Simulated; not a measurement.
The same substitution along the group B, Al, Ga, In.

Program: an electronic-structure code. Geometries: PBE0-D4/def2-TZVP. ΔE: electronic, gas phase. CBS: MP2 limit from def2 TZ/QZ plus the TZ coupled-cluster correction, frozen cores. Functionals use def2-TZVPP. def2 core potentials past Kr. For Ga, In, Se outer-core shells are correlated without core-valence functions, which leaves a few kJ/mol of doubt a bond. Scalar relativity is left out up to krypton. Each species was taken in one conformer, which may not be the lowest.

```tsv
reaction	RPA@PBE/def2-TZVPP (kcal/mol)	r2SCAN-D4 (kcal/mol)	CCSD(T)/def2-SVP (kcal/mol)	B2PLYP (kcal/mol)
`C[Se]B(F)F` + `OC#C[SiH3]` → `COC#C[SiH3]` + `FB(F)[SeH]`	7.6	8.5	4.8	8.0
`C[Se][Al]([F])[F]` + `OC#C[SiH3]` → `COC#C[SiH3]` + `[F][Al]([F])[SeH]`	5.3	6.2	2.9	5.8
`C[Se][Ga]([F])[F]` + `OC#C[SiH3]` → `COC#C[SiH3]` + `[F][Ga]([F])[SeH]`	6.5	7.4	3.4	6.9
`C[Se][In]([F])[F]` + `OC#C[SiH3]` → `COC#C[SiH3]` + `[F][In]([F])[SeH]`	6.2	7.1	3.0	6.7
```

Give the CCSD(T)/CBS values in the same order. (Best estimate.)

The program gave: 9.2, 6.8, 8.2, 7.9 kcal/mol.

Largest T1 diagnostic: 0.015, for `[F][In]([F])[SeH]`.

Wall-clock times of runs on species here (5 to 11 atoms): PBE0-D4/def2-TZVPP single point (10 runs), 1.4 to 4.6 s each; PBE0-D4/def2-TZVP vibrational analysis (10 runs), 52 s to 3 min each. They ran on 2 to 4 threads of various AMD EPYC and Arm Neoverse processors (where recorded). Some hosts were shared with other jobs. The program was a development build.
